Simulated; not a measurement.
Input (SVWN5/def2-TZVP):

Input:
```yaml
crystal:
  periodic: [false, false, false]
  atoms:
    - {symbol: Cd, position_ang: [-0.00000000, -0.00000000, -0.59277623]}
    - {symbol: Cl, position_ang: [0.00000000, 0.00000000, 1.67372111]}
basis:
  gaussian:
    orbitals: def2-TZVP
hamiltonian:
  xc: {name: SVWN5}
total_charge: 1
relax: {f_tol: 0.003, max_steps: 100}
```

End of the output:

```
mean field evaluation 1: about -17019.0664 eV, gradient 7.0e1 eV
mean field evaluation 2: about -16839.5471 eV, gradient 2.0e2 eV
mean field evaluation 4: about -17029.1062 eV, gradient 2.7e1 eV
mean field evaluation 8: about -17031.6322 eV, gradient 1.2e-1 eV
mean field evaluation 16: about -17031.6289 eV, gradient 2.0e-5 eV
mean field evaluation 32: about -17022.2088 eV, gradient 1.0e0 eV
mean field -17031.62892766 eV, -625.9008186386 hartree, gradient 2.0e-5 eV, S^2 0.000000; 3 other end points of the search recorded, 0 dependent functions left out
the calculation of the forces begins
reference -17031.62896285 eV, -625.9008199320 hartree; 18, 18 occupied and 59, 59 virtual orbitals, 625 factors
relax step   1: F+E_penalty+E_count = -17031.62892766 eV  Δ(F+E_penalty+E_count) = +0.000e0 eV  max|allowed force component| = 7.124e-1 eV/Å  Δτ_max = 0.0000 Å  (94 SCF iters, accepted)
these checks for a lower state are left out or cut short: starts, cluster_reference, orbital_swaps, neighbouring_geometries, increment
integrals: 0.02 GiB planned
625 factors; their error is unknown
mean field: 0.15 GiB planned
mean field -17031.64819415 eV, -625.9015266693 hartree, gradient 1.5e-5 eV, S^2 0.000000; 0 other end points of the search recorded, 0 dependent functions left out
the calculation of the forces begins
reference -17031.64822917 eV, -625.9015279562 hartree; 18, 18 occupied and 59, 59 virtual orbitals, 625 factors
relax step   2: F+E_penalty+E_count = -17031.64819415 eV  Δ(F+E_penalty+E_count) = -1.927e-2 eV  max|allowed force component| = 6.167e-2 eV/Å  Δτ_max = 0.0241 Å  (31 SCF iters, accepted)
these checks for a lower state are left out or cut short: starts, cluster_reference, orbital_swaps, neighbouring_geometries, increment
integrals: 0.02 GiB planned
625 factors; their error is unknown
mean field: 0.15 GiB planned
mean field -17031.64831906 eV, -625.9015312597 hartree, gradient 1.5e-5 eV, S^2 0.000000; 0 other end points of the search recorded, 0 dependent functions left out
the calculation of the forces begins
reference -17031.64835407 eV, -625.9015325460 hartree; 18, 18 occupied and 59, 59 virtual orbitals, 625 factors
relax step   3: F+E_penalty+E_count = -17031.64831906 eV  Δ(F+E_penalty+E_count) = -1.249e-4 eV  max|allowed force component| = 3.583e-3 eV/Å  Δτ_max = 0.0021 Å  (31 SCF iters, accepted)
these checks for a lower state are left out or cut short: starts, cluster_reference, orbital_swaps, neighbouring_geometries, increment
integrals: 0.02 GiB planned
625 factors; their error is unknown
mean field: 0.15 GiB planned
mean field evaluation 64: about -17031.6483 eV, gradient 1.5e-5 eV
mean field -17031.64831942 eV, -625.9015312728 hartree, gradient 1.5e-5 eV, S^2 0.000000; 0 other end points of the search recorded, 0 dependent functions left out
the calculation of the forces begins
reference -17031.64835442 eV, -625.9015325591 hartree; 18, 18 occupied and 59, 59 virtual orbitals, 625 factors
relax step   4: F+E_penalty+E_count = -17031.64831942 eV  Δ(F+E_penalty+E_count) = -3.566e-7 eV  max|allowed force component| = 1.369e-3 eV/Å  Δτ_max = 0.0002 Å  (19 SCF iters, accepted)
integrals: 0.02 GiB planned
625 factors; their error is unknown
mean field: 0.15 GiB planned
mean field -17031.64831942 eV, -625.9015312728 hartree, gradient 1.9e-5 eV, S^2 0.000000; 1 other end points of the search recorded, 0 dependent functions left out
the calculation of the forces begins
reference -17031.64835442 eV, -625.9015325591 hartree; 18, 18 occupied and 59, 59 virtual orbitals, 625 factors
Total energy: -17031.64835442 eV, -625.9015325591 hartree
Atom 0 at     0.000000     0.000000    -0.566678 Å, force     0.000000    -0.000000     0.001369 eV/Å
Atom 1 at    -0.000000    -0.000000     1.647623 Å, force    -0.000000     0.000000    -0.001369 eV/Å
Dipole moment:     0.000000     0.000000    -0.854139 e Å
```
